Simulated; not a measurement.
C3H5BrSi (`C=C1[SiH2]C1Br`). Charge 0, multiplicity 1.

```xyz
10

C     1.1371   -0.3760    1.3015
C     0.2387   -0.2768    0.3387
Si   -1.4625   -0.1953   -0.3126
C     0.1843    0.3351   -1.0218
Br    0.7741    2.1575   -1.2563
H     0.8966   -0.8310    2.2561
H     2.1467    0.0080    1.1742
H    -2.1365   -1.3749   -0.8990
H    -2.3716    0.8258    0.2455
H     0.5931   -0.2725   -1.8263
```

Question: What are the harmonic wavenumbers in cm⁻¹ at PBE0-D4/def2-TZVP (finite differences of forces, unscaled)? (Best estimate.)

Answer: the program gave: 95, 155, 230, 358, 436, 530, 633, 659, 670, 713, 766, 896, 958, 972, 982, 1107, 1164, 1443, 1750, 2250, 2281, 3133, 3140, 3225.

Question: Is this a minimum?

Answer: Yes, all 24 modes are real.

Question: Give the ideal-gas thermochemistry at 298.15 K and 1 bar (rigid rotor, harmonic oscillator; point group C1, symmetry number 1).

Answer: Zero-point energy 170.8 kJ/mol; H(298) − E = 190.0 kJ/mol; entropy 342.6 J/(mol·K), of which translation 171.3, rotation 117.7, vibration 53.6; G(298) − E = 87.8 kJ/mol. Modes under 100 cm⁻¹ are hindered rotations or soft bends, so the harmonic entropy is rough.

Question: And at 400, 500, 600, 800 and 1000 K?

Answer: 
```tsv
T (K)	H − E (kJ/mol)	S (J/mol/K)	G − E (kJ/mol)
400	201.5	375.8	51.2
500	214.8	405.3	12.1
600	229.5	432.1	-29.8
800	262.3	479.1	-121.0
1000	298.2	519.2	-220.9
```

Wall-clock times of runs on this molecule (10 atoms): PBE0-D4/def2-TZVP relaxation, 54 s; PBE0-D4/def2-TZVP vibrational analysis, 3.4 min. They ran on 4 threads of Arm Neoverse V2. The hosts were shared, and the program was a development build.
